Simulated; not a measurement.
Relaxation of trans-NiCl2(NCMe)2 (C4H6Cl2N2Ni) with RKS B3LYP-D4/def2-SVP.

```sh
$ dft run in.yaml --threads 4 --pin off --events-out ev --progress --plain --max-ram 8704MiB
```

```yaml
crystal:
  periodic: [false, false, false]
  atoms:
    - {symbol: Ni, position_ang: [-0.001020, -0.000080, -0.005080]}
    - {symbol: Cl, position_ang: [2.131390, 0.010820, 0.013430]}
    - {symbol: N, position_ang: [-0.009210, 1.732100, -0.004490]}
    - {symbol: C, position_ang: [-0.011910, 2.880810, -0.002840]}
    - {symbol: C, position_ang: [-0.014630, 4.306410, -0.001890]}
    - {symbol: H, position_ang: [-0.126580, 4.667140, 1.020570]}
    - {symbol: H, position_ang: [-0.846170, 4.669580, -0.605780]}
    - {symbol: H, position_ang: [0.925320, 4.673110, -0.414280]}
    - {symbol: Cl, position_ang: [-2.133390, -0.010690, -0.022140]}
    - {symbol: N, position_ang: [0.007360, -1.732160, -0.004470]}
    - {symbol: C, position_ang: [0.011460, -2.880830, 0.000080]}
    - {symbol: C, position_ang: [0.016190, -4.306420, 0.006770]}
    - {symbol: H, position_ang: [-0.027100, -4.673200, -1.018730]}
    - {symbol: H, position_ang: [-0.850950, -4.670770, 0.557540]}
    - {symbol: H, position_ang: [0.929240, -4.665830, 0.481300]}
basis:
  gaussian: {orbitals: def2-SVP}
hamiltonian: {xc: {name: B3LYP}, dispersion: d4}
scf: {lower_state_search: "off"}
output: {orbitals: {seedname: orbitals}}
relax: {f_tol: 0.02, max_steps: 100}
```

It took 16 s on 4 threads of Intel Xeon 6975P-C on a shared host.

Positions (Å) and forces (eV/Å) at steps 1, 2, 3, 4, 5 of 5:

```xyz
15
step=1 energy=-73300.6888 eV
Ni   -0.001    0.000   -0.005   -0.002    0.003   -0.005
Cl    2.131    0.011    0.013    1.005    0.004    0.008
N    -0.009    1.732   -0.004   -0.006    1.710    0.006
C    -0.012    2.881   -0.003   -0.003   -0.524    0.000
C    -0.015    4.306   -0.002    0.004    0.407   -0.015
H    -0.127    4.667    1.021   -0.037    0.225    0.326
H    -0.846    4.670   -0.606   -0.266    0.225   -0.187
H     0.925    4.673   -0.414    0.298    0.226   -0.127
Cl   -2.133   -0.011   -0.022   -1.005   -0.005   -0.008
N     0.007   -1.732   -0.004    0.007   -1.708    0.002
C     0.011   -2.881    0.000   -0.001    0.520   -0.009
C     0.016   -4.306    0.007    0.004   -0.406    0.019
H    -0.027   -4.673   -1.019   -0.014   -0.226   -0.327
H    -0.851   -4.671    0.558   -0.276   -0.226    0.171
H     0.929   -4.666    0.481    0.290   -0.224    0.147
15
step=2 energy=-73300.9276 eV
Ni   -0.001    0.000   -0.005   -0.001    0.001   -0.004
Cl    2.180    0.011    0.014    0.255    0.001    0.002
N    -0.009    1.771   -0.004   -0.004    1.370    0.006
C    -0.012    2.924   -0.003   -0.001   -0.435   -0.003
C    -0.015    4.367   -0.002    0.001    0.199   -0.003
H    -0.127    4.740    1.024   -0.010    0.048    0.089
H    -0.850    4.742   -0.608   -0.071    0.047   -0.051
H     0.929    4.746   -0.416    0.080    0.047   -0.035
Cl   -2.182   -0.011   -0.023   -0.255   -0.001   -0.002
N     0.007   -1.771   -0.004    0.004   -1.371    0.003
C     0.012   -2.924    0.000   -0.001    0.436   -0.004
C     0.017   -4.367    0.007    0.001   -0.198    0.005
H    -0.027   -4.745   -1.023   -0.004   -0.049   -0.090
H    -0.854   -4.744    0.560   -0.074   -0.048    0.047
H     0.934   -4.739    0.483    0.078   -0.047    0.040
15
step=3 energy=-73301.0183 eV
Ni   -0.002    0.000   -0.004    0.000    0.000   -0.002
Cl    2.195    0.011    0.014   -0.001    0.000    0.000
N    -0.010    1.827   -0.003    0.000    0.184    0.004
C    -0.012    2.978   -0.002   -0.001    0.042   -0.003
C    -0.015    4.430   -0.003   -0.001    0.064    0.003
H    -0.128    4.805    1.026    0.001   -0.013   -0.009
H    -0.852    4.807   -0.610    0.007   -0.013    0.004
H     0.932    4.810   -0.417   -0.008   -0.013    0.002
Cl   -2.199   -0.011   -0.022    0.001    0.000    0.000
N     0.007   -1.827   -0.004   -0.001   -0.184    0.001
C     0.011   -2.978    0.000    0.001   -0.043    0.000
C     0.017   -4.430    0.007    0.000   -0.064   -0.003
H    -0.026   -4.810   -1.026    0.001    0.013    0.009
H    -0.856   -4.809    0.561    0.008    0.013   -0.004
H     0.936   -4.803    0.484   -0.008    0.013   -0.003
15
step=4 energy=-73301.0227 eV
Ni   -0.002    0.000   -0.004    0.000    0.000   -0.001
Cl    2.195    0.010    0.014   -0.006    0.000    0.000
N    -0.010    1.843   -0.003    0.001    0.039    0.003
C    -0.012    2.995   -0.002   -0.001   -0.022   -0.002
C    -0.015    4.447   -0.003    0.000    0.014    0.001
H    -0.128    4.821    1.026    0.000   -0.002   -0.002
H    -0.852    4.822   -0.611    0.001   -0.002    0.000
H     0.932    4.825   -0.418   -0.001   -0.002    0.000
Cl   -2.198   -0.010   -0.022    0.006    0.000    0.000
N     0.007   -1.843   -0.004   -0.001   -0.039    0.001
C     0.011   -2.995    0.000    0.000    0.023   -0.001
C     0.017   -4.447    0.007    0.000   -0.014   -0.001
H    -0.026   -4.826   -1.026    0.000    0.002    0.002
H    -0.855   -4.825    0.561    0.001    0.002    0.000
H     0.937   -4.818    0.484   -0.001    0.002    0.000
15
step=5 energy=-73301.0228 eV
Ni   -0.002    0.000   -0.003    0.000    0.000   -0.001
Cl    2.194    0.010    0.015   -0.001    0.000    0.000
N    -0.010    1.845   -0.002    0.001   -0.002    0.003
C    -0.012    2.996   -0.002   -0.001    0.001   -0.002
C    -0.015    4.449   -0.003    0.000    0.003    0.000
H    -0.128    4.823    1.026    0.000    0.000    0.000
H    -0.852    4.824   -0.611    0.000    0.000    0.000
H     0.932    4.827   -0.418    0.000    0.000    0.000
Cl   -2.198   -0.010   -0.022    0.001    0.000    0.000
N     0.006   -1.845   -0.003   -0.001    0.002    0.001
C     0.011   -2.996    0.000    0.000   -0.001   -0.001
C     0.017   -4.449    0.006    0.000   -0.003    0.000
H    -0.026   -4.827   -1.026    0.000    0.000    0.000
H    -0.855   -4.827    0.560    0.000    0.000    0.000
H     0.937   -4.820    0.483    0.000    0.000    0.000
```
